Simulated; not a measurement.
Polarisabilities and homonuclear dispersion coefficients (atomic units). Calculated with a radial shooting solver on a logarithmic mesh with Libxc functionals: scalar-relativistic Kohn-Sham, LDA (Slater exchange, Perdew-Wang correlation), spin-polarised, spherical densities, finite nucleus; open shells are filled with parallel spins first (spin-orbit coupling, left out, can overturn this in heavy ions); Fermi nuclear charge, rms radius of each element as measured or else 0.836 A^(1/3) + 0.57 fm. Response by self-consistent Sternheimer equations with the Hartree and adiabatic LDA kernel, the relativistic mass of each level held fixed and spin-orbit coupling left out. For heavy and open-shell atoms this level of theory can miss by tens of per cent. "Uncoupled" leaves out the induced potential. Quadrupole and octupole values are given only where no p, d or f shell is open.

species,configuration,alpha1 (bohr^3),"alpha1, uncoupled",alpha2 (bohr^5),alpha3 (bohr^7),C6,C8,recommended alpha1
Ne2+,[He] 2s2 2p4,0.8725,1.085,-,-,1.108,-,-
Al,[Ne] 3s2 3p1,65.84,95.87,-,-,578.9,-,57.8 +/- 1
Lr,[Rn] 5f14 7s2 7p1,169.4,160.1,-,-,2520,-,320 +/- 20
Bi3+,[Hg],9.389,17.94,25.41,163.6,57.58,890.3,-
Cu2+,[Ar] 3d9,3.250,4.127,-,-,8.991,-,-
Tl3+,[Xe] 4f14 5d10,5.379,8.719,21.24,80.66,31.65,459.9,-
Es,[Rn] 5f11 7s2,113.6,205.5,-,-,1597,-,118 +/- 20
Pr2+,[Xe] 4f3,15.74,43.49,-,-,71.08,-,-

Recommended values: Schwerdtfeger and Nagle, table of static dipole polarisabilities (2023 update), measured or computed.

Time and hardware: 8 timed runs behind this needed 0.47 to 3.8 s of wall time each (median 1.9 s), on one thread (processor not recorded).
